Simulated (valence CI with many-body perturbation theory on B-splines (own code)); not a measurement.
# E1 transitions of Cf LXVII

Computed by valence CI with perturbative core correlation (CI+MBPT): four valence electrons over a frozen Dirac-Fock core [Ar] 3d10, a basis of 11 s, 11 p, 10 d, 8 f, 5 g, 2 h functions for each j, with the one-electron correlation potential Σ1 (screened to all orders), the two-electron term Σ2, the three-electron term Σ3, Breit, model QED; selected single and double excitations, second order for the rest, scaled by the run's own slope (own B-spline code, finite nucleus).

No measured spectrum was set against this ion. As an estimate, large intervals hold to a few tenths of a per cent, small ones and those within an open d or f shell to about a per cent. Among the levels kept, up to 570 cm⁻¹ of a level comes from second order outside the variational space, and about a tenth of that is noise between levels of different J, which matters for small intervals.

Lines 1 to 50 of 546 in falling wavelength, among levels below 129.18 Ry, chosen from the strongest by gf and those to the six lowest levels. Wavelengths and rates use the calculated energies. Electric multipoles are in the length gauge with retardation, E1 and E2 with the static RPA response of the core. Weak lines are less certain than strong ones. Lines between different terms over intervals too small for the method are left out, as are lines whose strength nearly cancels. The highest levels of a list are the least certain.

Levels are named by their leading jj configuration (3d3/2^4 stands for four electrons in 3d with j = 3/2), which in mixed levels can hold well under half, so a name can repeat and another be missing. Letters in brackets count levels of one name in rising energy.

```
λ vac (Å)                           Upper                           Lower   A (s⁻¹)  S (a.u.) with core polarisation  S without
    91.95          (4s 4p1/2 4d3/2^2) J=3              (4s^2 4d3/2^2) J=2  1.70e+10                         4.57e-02   4.81e-02
    85.36      (4s 4p1/2 4p3/2 4d3/2) J=4          (4s^2 4p3/2 4d3/2) J=3  2.58e+10                         7.14e-02   7.52e-02
    84.83      (4s 4p1/2 4d3/2 4d5/2) J=5          (4s^2 4d3/2 4d5/2) J=4  2.93e+10                         9.70e-02   1.02e-01
    82.33  (4s 4p1/2 4p3/2 4f5/2) J=4 [b]          (4s^2 4p3/2 4f5/2) J=3  1.63e+10                         4.04e-02   4.25e-02
    81.94      (4s 4p1/2 4p3/2 4f5/2) J=5          (4s^2 4p3/2 4f5/2) J=4  3.05e+10                         9.09e-02   9.57e-02
    79.69          (4s 4p1/2 4d5/2^2) J=5              (4s^2 4d5/2^2) J=4  3.92e+10                         1.08e-01   1.13e-01
    79.07      (4s 4p1/2 4p3/2 4f7/2) J=6          (4s^2 4p3/2 4f7/2) J=5  4.35e+10                         1.38e-01   1.45e-01
    78.40      (4s 4p1/2 4p3/2 4d5/2) J=5          (4s^2 4p3/2 4d5/2) J=4  3.64e+10                         9.52e-02   1.00e-01
    78.01  (4s 4p1/2 4p3/2 4f7/2) J=5 [b]          (4s^2 4p3/2 4f7/2) J=4  3.82e+10                         9.85e-02   1.04e-01
    77.67      (4s 4p1/2 4d5/2^2) J=3 [a]              (4s^2 4d5/2^2) J=2  4.23e+10                         6.85e-02   7.20e-02
    77.61          (4s 4p1/2^2 4p3/2) J=2          (4s^2 4p1/2 4p3/2) J=2  3.05e+10                         3.52e-02   3.70e-02
    77.13  (4s 4p1/2 4p3/2 4f5/2) J=4 [a]          (4s^2 4d3/2 4d5/2) J=4  1.89e+10                         3.85e-02   4.05e-02
    76.97  (4s 4p1/2 4p3/2 4f7/2) J=4 [b]          (4s^2 4p3/2 4f7/2) J=3  2.72e+10                         5.51e-02   5.79e-02
    76.92       (4p1/2^2 4p3/2 4d5/2) J=4  (4s 4p1/2 4p3/2 4d5/2) J=3 [c]  2.63e+10                         5.31e-02   5.59e-02
    76.91  (4s 4p1/2 4p3/2 4d5/2) J=4 [c]          (4s^2 4p3/2 4d5/2) J=3  2.60e+10                         5.26e-02   5.54e-02
    76.88          (4s 4p1/2 4p3/2^2) J=3              (4s^2 4p3/2^2) J=2  3.53e+10                         5.54e-02   5.84e-02
    76.81          (4s 4p1/2^2 4f5/2) J=3          (4s^2 4p1/2 4f5/2) J=2  4.57e+10                         7.16e-02   7.52e-02
    76.51          (4s 4p1/2^2 4d5/2) J=3          (4s^2 4p1/2 4d5/2) J=3  3.15e+10                         4.87e-02   5.13e-02
    76.48       (4p1/2^2 4p3/2 4d5/2) J=3  (4s 4p1/2 4p3/2 4d5/2) J=2 [d]  3.00e+10                         4.64e-02   4.89e-02
    75.70          (4s 4p1/2^2 4d5/2) J=3          (4s^2 4p1/2 4d5/2) J=2  4.38e+10                         6.56e-02   6.90e-02
    75.70  (4s 4p1/2 4p3/2 4f5/2) J=3 [b]          (4s^2 4p3/2 4f5/2) J=3  2.50e+10                         3.75e-02   3.95e-02
    75.22       (4p1/2^2 4p3/2 4d5/2) J=3  (4s 4p1/2 4p3/2 4d5/2) J=3 [d]  3.47e+10                         5.10e-02   5.37e-02
    75.13  (4s 4p1/2 4p3/2 4d5/2) J=3 [b]          (4s^2 4p3/2 4d5/2) J=2  2.62e+10                         3.84e-02   4.04e-02
    75.08          (4s 4p1/2^2 4f7/2) J=4          (4s^2 4p1/2 4f7/2) J=4  3.58e+10                         6.74e-02   7.08e-02
    74.99  (4s 4p1/2 4p3/2 4d3/2) J=3 [c]          (4s^2 4p3/2 4d3/2) J=3  4.61e+10                         6.72e-02   7.06e-02
    74.87          (4s 4p1/2^2 4f7/2) J=4          (4s^2 4p1/2 4f7/2) J=3  6.15e+10                         1.15e-01   1.20e-01
    74.72          (4s 4p1/2^2 4p3/2) J=2          (4s^2 4p1/2 4p3/2) J=1  3.41e+10                         3.51e-02   3.70e-02
    74.58  (4s 4p1/2 4p3/2 4f5/2) J=4 [d]          (4s^2 4p3/2 4f5/2) J=4  3.44e+10                         6.33e-02   6.66e-02
    74.29      (4s 4p1/2 4d5/2^2) J=2 [b]              (4s^2 4d5/2^2) J=2  4.31e+10                         4.36e-02   4.59e-02
    73.89          (4s 4p1/2^2 4d3/2) J=1          (4s^2 4p1/2 4d3/2) J=2  6.97e+10                         4.16e-02   4.38e-02
    73.87       (4p1/2^2 4p3/2 4d5/2) J=4  (4s 4p1/2 4p3/2 4d5/2) J=4 [b]  2.17e+10                         3.89e-02   4.09e-02
    73.77       (4p1/2^2 4p3/2 4d3/2) J=2  (4s 4p1/2 4p3/2 4d3/2) J=2 [b]  3.93e+10                         3.89e-02   4.10e-02
    73.59  (4s 4p1/2 4p3/2 4d5/2) J=2 [c]          (4s^2 4p3/2 4d5/2) J=1  4.55e+10                         4.48e-02   4.71e-02
    73.36          (4s 4p1/2^2 4f5/2) J=2          (4s^2 4p1/2 4f5/2) J=3  7.14e+10                         6.95e-02   7.31e-02
    73.31      (4s 4p1/2 4d5/2^2) J=4 [b]              (4s^2 4d5/2^2) J=4  4.09e+10                         7.17e-02   7.54e-02
    73.25       (4p1/2^2 4p3/2 4d3/2) J=3  (4s 4p1/2 4p3/2 4d3/2) J=3 [c]  5.72e+10                         7.77e-02   8.18e-02
    72.60          (4s 4p1/2^2 4f7/2) J=3          (4s^2 4p1/2 4f7/2) J=4  7.06e+10                         9.33e-02   9.80e-02
    72.46          (4s 4p1/2^2 4f5/2) J=3          (4s^2 4p1/2 4f5/2) J=3  4.28e+10                         5.62e-02   5.91e-02
    72.14      (4s 4p1/2 4d5/2^2) J=3 [b]              (4s^2 4d5/2^2) J=4  5.64e+10                         7.31e-02   7.69e-02
    71.74       (4p1/2^2 4p3/2 4d5/2) J=1  (4s 4p1/2 4p3/2 4d5/2) J=2 [c]  8.24e+10                         4.50e-02   4.74e-02
    71.62  (4s 4p1/2 4p3/2 4f7/2) J=3 [d]          (4s^2 4p3/2 4f7/2) J=2  6.07e+10                         7.71e-02   8.09e-02
    71.29          (4s 4p1/2^2 4d3/2) J=2          (4s^2 4p1/2 4d3/2) J=2  5.05e+10                         4.51e-02   4.74e-02
    71.18          (4s 4p1/2^2 4d5/2) J=2          (4s^2 4p1/2 4d5/2) J=3  7.65e+10                         6.81e-02   7.16e-02
    71.03  (4s 4p1/2 4d3/2 4d5/2) J=3 [d]          (4s^2 4d3/2 4d5/2) J=4  3.17e+10                         3.93e-02   4.13e-02
    70.89  (4s 4p1/2 4p3/2 4f7/2) J=4 [c]          (4s^2 4p3/2 4f7/2) J=4  2.93e+10                         4.64e-02   4.87e-02
    70.66  (4s 4p1/2 4p3/2 4d5/2) J=3 [d]          (4s^2 4p3/2 4d5/2) J=3  4.44e+10                         5.41e-02   5.69e-02
    70.49  (4s 4p1/2 4p3/2 4f7/2) J=3 [c]          (4s^2 4p3/2 4f7/2) J=4  5.62e+10                         6.80e-02   7.15e-02
    70.41           (4p1/2^2 4d3/2^2) J=2          (4s 4p1/2 4d3/2^2) J=3  9.83e+10                         8.47e-02   8.91e-02
    70.14  (4s 4p1/2 4p3/2 4f7/2) J=4 [c]          (4s^2 4p3/2 4f7/2) J=3  2.52e+10                         3.86e-02   4.05e-02
    69.93  (4s 4p1/2 4p3/2 4d5/2) J=4 [b]          (4s^2 4p3/2 4d5/2) J=4  2.53e+10                         3.84e-02   4.04e-02
```

Timing: the calculation behind this took 4.4 min of wall time on one thread of Arm Neoverse N1. The host was shared with other jobs, which can slow a run.
